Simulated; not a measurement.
Ideal-gas functions of `[Br][GeH2][Br]` at 600 K and 1 bar, from a frequency run at PBE0-D4/def2-TZVP.

Molar mass 234.43 g/mol, point group C2v (symmetry number 2), electronic degeneracy 1, moments of inertia 97.792, 562.109, 653.188 u Å². Harmonic wavenumbers (cm⁻¹, unscaled): 98, 299, 326, 485, 630, 753, 845, 2183, 2200.

Use S(trans) = R[1.5 ln M + 2.5 ln T − 1.1517]; rotational temperatures θ = 24.2544 K / I; S(rot) = R[ln(√π/σ · √(T³/θAθBθC)) + 1.5]; for each mode x = 1.438777 ν̃/T, S = R[x/(eˣ − 1) − ln(1 − e⁻ˣ)] and H = RT x/(eˣ − 1); 1 cm⁻¹ = 0.0119627 kJ/mol; R = 8.31446 J/(mol·K).

Question: By hand: the entropy, in J/(mol·K).

Answer: Translation 191.5. Rotation: θ = 0.248, 0.0431, 0.0371 K, giving 123.8. Vibration, mode by mode: 20.37, 11.26, 10.57, 7.51, 5.63, 4.45, 3.73, 0.28, 0.27, in all 64.1. Electronic 0.0. Sum 379.4 J/(mol·K).

Question: By hand: H − E and G − E in kJ/mol, counted from the electronic energy.

Answer: Zero-point energy ½ × 7819 × 0.0119627 = 46.8; thermal vibration 19.5; translation, rotation and pV give 4 RT = 20.0. H − E = 86.3 kJ/mol, and G − E = 86.3 − 600 × 379.4/1000 = -141.3 kJ/mol.

Vibration gives 17 % of the entropy, 20.4 J/(mol·K) of it from the mode under 150 cm⁻¹: soft modes count most, and the harmonic formula is weakest for them.

Wall-clock times of runs on this molecule (5 atoms): PBE0-D4/def2-TZVP relaxation, 11 s; PBE0-D4/def2-TZVP vibrational analysis, 32 s. They ran on 4 threads (processor not recorded). The program was a development build.
